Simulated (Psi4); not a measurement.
C$_{6}$H$_{13}$ (SMILES [CH2]CCCCC), doublet, geometry from GFN2-xTB. Base run: BLYP/STO-3G (Psi4).

Geometry (Å):
```xyz
19

C     -2.9843    -0.6604    -0.0497
C     -1.5860    -0.5192     0.3808
C     -0.8569     0.6036    -0.4007
C      0.5707     0.8412     0.0871
C      1.5200    -0.3182    -0.2073
C      2.9540     0.0203     0.1827
H     -3.2226    -1.2016    -0.9451
H     -3.7606    -0.0815     0.4117
H     -1.5379    -0.2725     1.4443
H     -1.0463    -1.4535     0.2093
H     -0.8455     0.3454    -1.4614
H     -1.4304     1.5262    -0.2878
H      0.5592     1.0350     1.1625
H      0.9553     1.7393    -0.4043
H      1.4804    -0.5539    -1.2733
H      1.2027    -1.2055     0.3432
H      3.6159    -0.8171    -0.0258
H      3.0160     0.2504     1.2443
H      3.3085     0.8847    -0.3749
```
Charge 0, spin multiplicity 2.
Orbitals are unrestricted.
All else is at Psi4's defaults (density fitting).

Each row names what was changed in the base input (with any setting that the change needs).

```json
[
 {"change": "base", "E (Eh)": "-233.38428", "dipole (D)": "0.28", "<S^2>": "0.753", "core-seconds (rough)": "20", "outcome": "converged"},
 {"change": "functional = m06", "E (Eh)": "-233.31995", "dipole (D)": "0.21", "<S^2>": "0.756", "core-seconds (rough)": "40", "outcome": "converged"},
 {"change": "functional = pbe", "E (Eh)": "-233.23766", "dipole (D)": "0.28", "<S^2>": "0.753", "core-seconds (rough)": "20", "outcome": "converged"},
 {"change": "functional = hse06", "E (Eh)": "-233.34387", "dipole (D)": "0.24", "<S^2>": "0.755", "core-seconds (rough)": "40", "outcome": "converged"},
 {"change": "functional = scan", "E (Eh)": "-233.48817", "dipole (D)": "0.24", "<S^2>": "0.756", "core-seconds (rough)": "50", "outcome": "converged"},
 {"change": "functional = bp86", "E (Eh)": "-233.57153", "dipole (D)": "0.28", "<S^2>": "0.753", "core-seconds (rough)": "20", "outcome": "converged"},
 {"change": "functional = tpss", "E (Eh)": "-233.67267", "dipole (D)": "0.25", "<S^2>": "0.755", "core-seconds (rough)": "50", "outcome": "converged"},
 {"change": "functional = x3lyp", "E (Eh)": "-233.45083", "dipole (D)": "0.25", "<S^2>": "0.754", "core-seconds (rough)": "20", "outcome": "converged"},
 {"change": "functional = wb97m-v", "E (Eh)": "-", "dipole (D)": "-", "<S^2>": "-", "core-seconds (rough)": "-", "outcome": "cut at the time limit"},
 {"change": "functional = r2scan", "E (Eh)": "-233.45567", "dipole (D)": "0.24", "<S^2>": "0.756", "core-seconds (rough)": "40", "outcome": "converged"},
 {"change": "functional = m06-2x", "E (Eh)": "-233.56133", "dipole (D)": "0.19", "<S^2>": "0.755", "core-seconds (rough)": "40", "outcome": "converged"},
 {"change": "functional = mn15", "E (Eh)": "-232.17189", "dipole (D)": "0.23", "<S^2>": "0.755", "core-seconds (rough)": "40", "outcome": "converged"},
 {"change": "functional = revpbe", "E (Eh)": "-233.52223", "dipole (D)": "0.27", "<S^2>": "0.754", "core-seconds (rough)": "20", "outcome": "converged"}
]
```

Total energies compare only within one method and basis.

Open shells are given as the SCF converged; they aren't shown to be the lowest states, and a large step between rows can be another state.
